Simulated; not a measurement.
Values are calculated unless marked as measured or tabulated.
Kinetic energies: the exact non-interacting value of the Kohn-Sham orbitals and orbital-free approximations, as 100 (|E| - |E exact|)/|E exact|, negative where the magnitude is too small. Species: Cu+ [Ar] 3d10; Au [Xe] 4f14 5d10 6s1; I30+ [Ar] 3d5; Fr57+ [Ar] 3d10 4s2; Mn+ [Ar] 3d5 4s1. Code: a radial shooting solver on a logarithmic mesh with Libxc functionals. Model: non-relativistic Kohn-Sham, exchange-only LDA, spin-polarised, spherical densities, point nucleus. Every spin shell is full or empty, so the densities are truly spherical. Functionals are evaluated on that one density, not self-consistently.

functional           Cu+       Au     I30+    Fr57+      Mn+
exact (hartree)  1634.96  17852.6  6329.31  19856.9  1146.36
Thomas-Fermi       -6.47    -4.65    -5.80    -4.89    -6.63
von Weizsacker    -50.12   -64.47   -54.80   -60.39   -47.33
TF + vW           +43.41   +30.89   +39.41   +34.72   +46.04
TF + vW/9          -0.93    -0.70    -0.77    -0.49    -0.78
TF + vW/5          +3.51    +2.46    +3.24    +3.03    +3.91
APBEK              -0.07    +0.03    +0.01    +0.26    +0.08
Perdew 92          -0.92    -0.69    -0.76    -0.48    -0.77
Thakkar            -0.60    -0.79    -0.61    -0.48    -0.40
Pearson            -1.37    -0.85    -1.18    -0.77    -1.34
LKT               +23.59   +15.96   +21.27   +18.43   +25.40
PG1               +18.68   +12.44   +16.87   +14.54   +20.25
DePristo-Kress     -0.25    -0.21    -0.16    +0.03    -0.09

Time and hardware: 5 timed runs behind this took 0.11 to 0.28 s of wall time each (median 0.14 s), on one thread (processor not recorded).
